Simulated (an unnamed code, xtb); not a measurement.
One start, two levels: GeCl3(CH3), start shape: seesaw, trans Cl/Cl.

```xyz
8

Ge     0.9289     0.0403    -0.4546
Cl     1.6370     1.5413     1.1254
Cl     0.2208    -1.4608    -2.0346
Cl     0.8080     1.7261    -2.0020
C     -0.6815    -0.4021     0.6874
H     -1.2886    -1.1547     0.1843
H     -0.3492    -0.7886     1.6508
H     -1.2755     0.4985     0.8431
```
Charge 0, spin multiplicity 1.

With GFN2-xTB as run in xtb the first stationary point (minimum) lies 40.1 kcal/mol below the start; the intended bonds are there, in a shape that is tetrahedral; point group C3v.

What does PBE0/def2-TZVP, restricted in the unnamed code give from the same start?

The same connectivity: the first stationary point (minimum) lies 62.0 kcal/mol below the start; the intended bonds are there, in a shape that is tetrahedral; point group C3v.
Bonds (Å): Ge1–Cl2 2.137, Ge1–Cl3 2.137, Ge1–Cl4 2.137, Ge1–C5 1.927, C5–H6 1.090, C5–H7 1.090, C5–H8 1.090; angles (°): Cl2–Ge1–Cl3 107.5, Cl2–Ge1–Cl4 107.5, Cl2–Ge1–C5 111.4, Cl3–Ge1–Cl4 107.5, Cl3–Ge1–C5 111.4, Cl4–Ge1–C5 111.4, Ge1–C5–H6 109.0, Ge1–C5–H7 109.0, Ge1–C5–H8 109.0, H6–C5–H7 109.9, H6–C5–H8 109.9, H7–C5–H8 109.9.  Bonds are judged by distance (1.2 times the sum of covalent radii, 1.32 for bridging hydrogen, 1.5 where pieces are held stiffly; atoms across a flat four-ring of two O, N, S or halogen bridges, and doubly bridged s-block atoms, are not joined).
